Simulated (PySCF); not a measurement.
PySCF input (MN15/def2-TZVPD):

```python
from pyscf import gto, scf, dft

mol = gto.M(
    atom='''
    Ga    0.00000000    0.00000000    0.00000000
    H     0.00000000    0.00000000    1.52926202
    H    -0.00000000   -0.00000000   -1.52926202
    ''',
    basis='def2-tzvpd',
    charge=1,
    spin=0,
    verbose=4,
)

mf = dft.RKS(mol, xc='mn15').density_fit(auxbasis='def2-universal-jkfit')
mf.grids.level = 4
mf.conv_tol = 1e-9
mf.max_cycle = 100
mf.max_memory = 1500
mf.kernel()
if not mf.converged:
    mf = mf.newton()
    mf.kernel(mf.make_rdm1())
mf.analyze()
```

Output:

```
PySCF version 2.14.0

[INPUT] verbose = 4
[INPUT] num. atoms = 3
[INPUT] num. electrons = 32
[INPUT] charge = 1
[INPUT] spin (= nelec alpha-beta = 2S) = 0
[INPUT] symmetry False subgroup None
[INPUT] Mole.unit = angstrom
[INPUT] Symbol           X                Y                Z      unit          X                Y                Z       unit  Magmom
[INPUT]  1 Ga     0.000000000000   0.000000000000   0.000000000000 AA    0.000000000000   0.000000000000   0.000000000000 Bohr   0.0
[INPUT]  2 H      0.000000000000   0.000000000000   1.529262020000 AA    0.000000000000   0.000000000000   2.889886390499 Bohr   0.0
[INPUT]  3 H      0.000000000000   0.000000000000  -1.529262020000 AA    0.000000000000   0.000000000000  -2.889886390499 Bohr   0.0

nuclear repulsion = 21.6271477679803
number of shells = 28
number of NR pGTOs = 128
number of NR cGTOs = 72
basis = def2-tzvpd
ecp = {}

******** <class 'pyscf.df.df_jk.DFRKS'> ********
method = DFRKS
initial guess = minao
damping factor = 0
level_shift factor = 0
DIIS = <class 'pyscf.scf.diis.CDIIS'>
diis_start_cycle = 1
diis_space = 8
diis_damp = 0
SCF conv_tol = 1e-09
SCF conv_tol_grad = None
SCF max_cycles = 100
direct_scf = False
XC library pyscf.dft.libxc version 7.1.2
    S. Lehtola, C. Steigemann, M. J. T. Oliveira, and M. A. L. Marques,  SoftwareX 7, 1–5 (2018)
XC functionals = mn15
    H. S. Yu, X. He, S. L. Li, and D. G. Truhlar,  Chem. Sci. 7, 5032–5051 (2016)
    H. S. Yu, X. He, S. L. Li, and D. G. Truhlar,  Chem. Sci. 7, 5032–5051 (2016)
radial grids:
    Treutler-Ahlrichs [JCP 102, 346 (1995); DOI:10.1063/1.469408] (M4) radial grids

becke partition: Becke, JCP 88, 2547 (1988); DOI:10.1063/1.454033
pruning grids: <function nwchem_prune>
grids dens level: 4
symmetrized grids: False
atomic radii adjust function: <function treutler_atomic_radii_adjust>
small_rho_cutoff = 0
Set gradient conv threshold to 3.16228e-05
Initial guess from minao.
tot grids = 61800
******** <class 'pyscf.df.df.DF'> ********
auxbasis = def2-universal-jkfit
init E= -1925.64927429112
  HOMO = -0.350055099846654  LUMO = -0.0663955416234805  gap/eV = 7.71877
cycle= 1 E= -1925.93133853722  delta_E= -0.282  |g|= 1.02  |ddm|= 1.29
  HOMO = -0.669283296144976  LUMO = -0.343054104823141  gap/eV = 8.87715
cycle= 2 E= -1925.90011543599  delta_E= 0.0312  |g|= 1.32  |ddm|= 1.56
  HOMO = -0.646670890564143  LUMO = -0.303308830353041  gap/eV = 9.34336
cycle= 3 E= -1926.02255008385  delta_E= -0.122  |g|= 0.0349  |ddm|= 0.916
  HOMO = -0.635177885463188  LUMO = -0.287862596589265  gap/eV = 9.45093
cycle= 4 E= -1926.02277821901  delta_E= -0.000228  |g|= 0.00831  |ddm|= 0.0605
  HOMO = -0.63417997249246  LUMO = -0.287254939539322  gap/eV = 9.44031
cycle= 5 E= -1926.02278841813  delta_E= -1.02e-05  |g|= 0.000749  |ddm|= 0.0134
  HOMO = -0.634228171995495  LUMO = -0.287110022950789  gap/eV = 9.44557
cycle= 6 E= -1926.0227885658  delta_E= -1.48e-07  |g|= 7.77e-05  |ddm|= 0.00249
  HOMO = -0.634186426700029  LUMO = -0.287087708395248  gap/eV = 9.44504
cycle= 7 E= -1926.02278856753  delta_E= -1.73e-09  |g|= 4.3e-06  |ddm|= 0.000596
  HOMO = -0.634185432078655  LUMO = -0.287085993748606  gap/eV = 9.44506
cycle= 8 E= -1926.02278856754  delta_E= -5e-12  |g|= 5.64e-07  |ddm|= 7.29e-05
  HOMO = -0.634185502743521  LUMO = -0.287086045866993  gap/eV = 9.44506
Extra cycle  E= -1926.02278856754  delta_E=    0  |g|= 6.63e-07  |ddm|= 1.93e-06
converged SCF energy = -1926.02278856754
**** SCF Summaries ****
Total Energy =                       -1926.022788567536281
Nuclear Repulsion Energy =              21.627147767980279
One-electron Energy =                -2716.477942261456519
Two-electron Energy =                  768.828005925940147
Two-electron Coulomb Energy =          844.565326008714010
DFT Exchange-Correlation Energy =      -75.737320082773891
HOMO-LUMO gap [eV] =                     9.445057308399560
**** MO energy ****
MO #1   energy= -370.426410026761  occ= 2
MO #2   energy= -45.2389882909551  occ= 2
MO #3   energy= -40.7024806785753  occ= 2
MO #4   energy= -40.7024806785753  occ= 2
MO #5   energy= -40.6998656199207  occ= 2
MO #6   energy= -5.56758224354591  occ= 2
MO #7   energy= -4.06465915909347  occ= 2
MO #8   energy= -4.06465915909345  occ= 2
MO #9   energy= -4.04607041617641  occ= 2
MO #10  energy= -1.22788922047863  occ= 2
MO #11  energy= -1.22788919944937  occ= 2
MO #12  energy= -1.21516796939592  occ= 2
MO #13  energy= -1.21317283956476  occ= 2
MO #14  energy= -1.21317283956476  occ= 2
MO #15  energy= -0.745763818843531 occ= 2
MO #16  energy= -0.634185502743521 occ= 2
MO #17  energy= -0.287086045866993 occ= 0
MO #18  energy= -0.287086045866985 occ= 0
MO #19  energy= -0.234090624406726 occ= 0
MO #20  energy= -0.0971494123957761 occ= 0
MO #21  energy= -0.0605672264626661 occ= 0
MO #22  energy= -0.0605672264626651 occ= 0
MO #23  energy= -0.0378602451917696 occ= 0
MO #24  energy= -0.0378602410322823 occ= 0
MO #25  energy= -0.0285805299331772 occ= 0
MO #26  energy= 0.0158719303960577 occ= 0
MO #27  energy= 0.0432929394973813 occ= 0
MO #28  energy= 0.0662947490115959 occ= 0
MO #29  energy= 0.0789284195163031 occ= 0
MO #30  energy= 0.0789284195163055 occ= 0
MO #31  energy= 0.0808940543153074 occ= 0
MO #32  energy= 0.0808940543153103 occ= 0
MO #33  energy= 0.111026670365443  occ= 0
MO #34  energy= 0.111026670365451  occ= 0
MO #35  energy= 0.124841852064247  occ= 0
MO #36  energy= 0.124841864192798  occ= 0
MO #37  energy= 0.279654103514926  occ= 0
MO #38  energy= 0.280295182908355  occ= 0
MO #39  energy= 0.280295182908361  occ= 0
MO #40  energy= 0.301701276160538  occ= 0
MO #41  energy= 0.342132847801216  occ= 0
MO #42  energy= 0.353200701574254  occ= 0
MO #43  energy= 0.466205621833605  occ= 0
MO #44  energy= 0.68413555656334   occ= 0
MO #45  energy= 0.68413560168208   occ= 0
MO #46  energy= 0.708669743138938  occ= 0
MO #47  energy= 0.708669952070818  occ= 0
MO #48  energy= 0.709755775499104  occ= 0
MO #49  energy= 0.709755775499111  occ= 0
MO #50  energy= 0.717507269326265  occ= 0
MO #51  energy= 0.717507269326285  occ= 0
MO #52  energy= 0.726958324388947  occ= 0
MO #53  energy= 0.726958324388948  occ= 0
MO #54  energy= 0.966905634278317  occ= 0
MO #55  energy= 1.1036021727598    occ= 0
MO #56  energy= 1.49088359235001   occ= 0
MO #57  energy= 1.49088359235002   occ= 0
MO #58  energy= 1.78795819951816   occ= 0
MO #59  energy= 1.78795819951816   occ= 0
MO #60  energy= 1.99929401372288   occ= 0
MO #61  energy= 2.07412074879174   occ= 0
MO #62  energy= 2.07412168534724   occ= 0
MO #63  energy= 2.11128812854625   occ= 0
MO #64  energy= 2.11128812854628   occ= 0
MO #65  energy= 2.12756551001454   occ= 0
MO #66  energy= 2.17571989359625   occ= 0
MO #67  energy= 2.56692415767433   occ= 0
MO #68  energy= 2.58708485505692   occ= 0
MO #69  energy= 2.81046022317168   occ= 0
MO #70  energy= 2.81046022317168   occ= 0
MO #71  energy= 3.89444776791322   occ= 0
MO #72  energy= 4.30592655306359   occ= 0
 ** Mulliken pop on meta-lowdin orthogonal AOs  **
 ** Mulliken pop  **
pop of  0 Ga 1s           1.99997
pop of  0 Ga 2s           1.99917
pop of  0 Ga 3s           1.99563
pop of  0 Ga 4s           1.21607
pop of  0 Ga 5s           0.01641
pop of  0 Ga 6s           0.00247
pop of  0 Ga 7s           0.00084
pop of  0 Ga 2px          1.99996
pop of  0 Ga 2py          1.99996
pop of  0 Ga 2pz          1.99996
pop of  0 Ga 3px          1.99957
pop of  0 Ga 3py          1.99957
pop of  0 Ga 3pz          1.99972
pop of  0 Ga 4px          0.00027
pop of  0 Ga 4py          0.00027
pop of  0 Ga 4pz          0.84236
pop of  0 Ga 5px          0.00014
pop of  0 Ga 5py          0.00014
pop of  0 Ga 5pz          0.03735
pop of  0 Ga 6px          0.00004
pop of  0 Ga 6py          0.00004
pop of  0 Ga 6pz          0.00114
pop of  0 Ga 3dxy         1.99982
pop of  0 Ga 3dyz         1.99954
pop of  0 Ga 3dz^2        1.99544
pop of  0 Ga 3dxz         1.99954
pop of  0 Ga 3dx2-y2      1.99982
pop of  0 Ga 4dxy         0.00007
pop of  0 Ga 4dyz         0.00019
pop of  0 Ga 4dz^2        0.00215
pop of  0 Ga 4dxz         0.00019
pop of  0 Ga 4dx2-y2      0.00007
pop of  0 Ga 5dxy         0.00008
pop of  0 Ga 5dyz         0.00013
pop of  0 Ga 5dz^2        0.00064
pop of  0 Ga 5dxz         0.00013
pop of  0 Ga 5dx2-y2      0.00008
pop of  0 Ga 6dxy         0.00001
pop of  0 Ga 6dyz         0.00003
pop of  0 Ga 6dz^2        0.00051
pop of  0 Ga 6dxz         0.00003
pop of  0 Ga 6dx2-y2      0.00001
pop of  0 Ga 7dxy         0.00002
pop of  0 Ga 7dyz         0.00003
pop of  0 Ga 7dz^2        0.00018
pop of  0 Ga 7dxz         0.00003
pop of  0 Ga 7dx2-y2      0.00002
pop of  0 Ga 4f-3         0.00000
pop of  0 Ga 4f-2         0.00000
pop of  0 Ga 4f-1         0.00000
pop of  0 Ga 4f+0         0.00053
pop of  0 Ga 4f+1         0.00000
pop of  0 Ga 4f+2         0.00000
pop of  0 Ga 4f+3         0.00000
pop of  1 H 1s            0.93181
pop of  1 H 2s            0.00592
pop of  1 H 3s            0.00025
pop of  1 H 2px           0.00005
pop of  1 H 2py           0.00005
pop of  1 H 2pz           0.00647
pop of  1 H 3px           0.00000
pop of  1 H 3py           0.00000
pop of  1 H 3pz           0.00030
pop of  2 H 1s            0.93181
pop of  2 H 2s            0.00592
pop of  2 H 3s            0.00025
pop of  2 H 2px           0.00005
pop of  2 H 2py           0.00005
pop of  2 H 2pz           0.00647
pop of  2 H 3px           0.00000
pop of  2 H 3py           0.00000
pop of  2 H 3pz           0.00030
 ** Mulliken atomic charges  **
charge of    0Ga =      0.88967
charge of    1H =      0.05516
charge of    2H =      0.05516

WARN: System has nonzero charge 1; the dipole moment is origin-dependent.
Location of origin: [0. 0. 0.]

Dipole moment(X, Y, Z, Debye): -0.00000, -0.00000, -0.00000
```
